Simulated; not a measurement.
Species: N+. Configuration: [He] 2s2 2p2. All-electron calculation, Dirac Kohn-Sham, Wu-Cohen GGA, spin-unpolarised, spherical densities, point nucleus; open shells fill j = l - 1/2 first. Program: a radial shooting solver on a logarithmic mesh with Libxc functionals.

Unscreened Slater integrals over Kohn-Sham orbitals (eV). Large and small components are both included. Empty in this configuration: 2p3/2.

integral,value
"F0(2p1/2,2p1/2)",19.699
"F0(2p1/2,2s1/2)",19.697
"G1(2p1/2,2s1/2)",12.056
"F0(2p1/2,1s1/2)",28.096
"G1(2p1/2,1s1/2)",3.0282
"F0(2p1/2,2p3/2)",19.690
"G2(2p1/2,2p3/2)",8.9638
"F0(2s1/2,2s1/2)",19.832
"F0(2s1/2,1s1/2)",28.057
"G0(2s1/2,1s1/2)",2.0937
"F0(2s1/2,2p3/2)",19.688
"G1(2s1/2,2p3/2)",12.054
"F0(1s1/2,1s1/2)",111.61
"F0(1s1/2,2p3/2)",28.067
"G1(1s1/2,2p3/2)",3.0224
"F0(2p3/2,2p3/2)",19.682
"F2(2p3/2,2p3/2)",8.9622

Time and hardware: the calculation behind this took 0.06 s of wall time on one thread (processor not recorded).
